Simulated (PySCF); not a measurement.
Someone meant to run PBE0/def2-TZVP, IEF-PCM(water) run with PySCF on HI, charge +1, doublet, geometry from GFN2-xTB (a state made from the parent by changing its charge; the spin is typed, not shown lowest) (core potentials on I).

Here is a job for PySCF.
```python
from pyscf import gto, scf, dft, solvent

mol = gto.Mole()
mol.atom = '''
    I    -0.000000   -0.000000   -0.030036
    H     0.000000    0.000000    1.591929
'''
mol.basis = 'def2-tzvp'
mol.ecp = {'I': 'def2-tzvp'}
mol.charge = 1
mol.spin = 1
mol.verbose = 4
mol.build()

mf = dft.UKS(mol)
mf.xc = 'pbe0'
mf.PCM()
mf.kernel()
```

Output, abridged:

```
PySCF version 2.14.0

[INPUT] verbose = 4
[INPUT] num. atoms = 2
[INPUT] num. electrons = 25
[INPUT] charge = 1
[INPUT] spin (= nelec alpha-beta = 2S) = 1
[INPUT] symmetry False subgroup None
[INPUT] Mole.unit = angstrom
[INPUT] Symbol           X                Y                Z      unit          X                Y                Z       unit  Magmom
[INPUT]  1 I      0.000000000000   0.000000000000  -0.030036000000 AA    0.000000000000   0.000000000000  -0.056759813877 Bohr   0.0
[INPUT]  2 H      0.000000000000   0.000000000000   1.591929000000 AA    0.000000000000   0.000000000000   3.008309819753 Bohr   0.0

nuclear repulsion = 8.15642154608762
number of shells = 20
number of NR pGTOs = 103
number of NR cGTOs = 56
basis = def2-tzvp
ecp = {'I': 'def2-tzvp'}

******** <class 'pyscf.dft.uks.UKS'> ********
method = UKS
initial guess = minao
damping factor = 0
level_shift factor = 0
DIIS = <class 'pyscf.scf.diis.CDIIS'>
diis_start_cycle = 1
diis_space = 8
diis_damp = 0
SCF conv_tol = 1e-09
SCF conv_tol_grad = None
SCF max_cycles = 50
direct_scf = True
direct_scf_tol = 1e-13
number electrons alpha = 13  beta = 12
XC library pyscf.dft.libxc version 7.1.2
    S. Lehtola, C. Steigemann, M. J. T. Oliveira, and M. A. L. Marques,  SoftwareX 7, 1–5 (2018)
XC functionals = pbe0
    C. Adamo and V. Barone,  J. Chem. Phys. 110, 6158 (1999)
    M. Ernzerhof and G. E. Scuseria,  J. Chem. Phys. 110, 5029 (1999)
radial grids:
    Treutler-Ahlrichs [JCP 102, 346 (1995); DOI:10.1063/1.469408] (M4) radial grids

becke partition: Becke, JCP 88, 2547 (1988); DOI:10.1063/1.454033
pruning grids: <function nwchem_prune>
grids dens level: 3
symmetrized grids: False
atomic radii adjust function: <function treutler_atomic_radii_adjust>
small_rho_cutoff = 0
Set gradient conv threshold to 3.16228e-05
tot grids = 31768
init E= -256.023885260967

cycle= 1 E= -296.712039096701  delta_E= -40.7  |g|= 2.11  |ddm|= 13.3
cycle= 2 E= -297.134647487386  delta_E= -0.423  |g|= 1.81  |ddm|= 4.94
cycle= 3 E= -297.921143162203  delta_E= -0.786  |g|= 0.157  |ddm|= 1.85
cycle= 4 E= -297.925163429149  delta_E= -0.00402  |g|= 0.124  |ddm|= 0.184
cycle= 5 E= -297.929778257556  delta_E= -0.00461  |g|= 0.00597  |ddm|= 0.0772
cycle= 6 E= -297.929806600704  delta_E= -2.83e-05  |g|= 0.00138  |ddm|= 0.0103
cycle= 7 E= -297.929808012282  delta_E= -1.41e-06  |g|= 0.000196  |ddm|= 0.00182
cycle= 8 E= -297.929808102182  delta_E= -8.99e-08  |g|= 7.4e-05  |ddm|= 0.000567
cycle= 9 E= -297.929808117891  delta_E= -1.57e-08  |g|= 1.65e-05  |ddm|= 0.000293
cycle= 10 E= -297.929808118563  delta_E= -6.72e-10  |g|= 2.73e-06  |ddm|= 6.57e-05
Extra cycle  E= -297.929808118568  delta_E= -5e-12  |g|= 2.7e-06  |ddm|= 5.12e-06
converged SCF energy = -297.929808118568  <S^2> = 0.75386444  2S+1 = 2.0038607
```

Task: Diagnose this run.

Result: mf.PCM() returns a new object, which wasn't kept. The run ends without an error, but with the wrong result: -297.92981 Eh against -298.04297 Eh for the correct input (71.0 kcal/mol). Mend: mf = mf.PCM().
```diff
 mf.xc = 'pbe0'
-mf.PCM()
+mf = mf.PCM()
+mf.with_solvent.method = 'IEF-PCM'
+mf.with_solvent.eps = 78.3553
 mf.kernel()
```
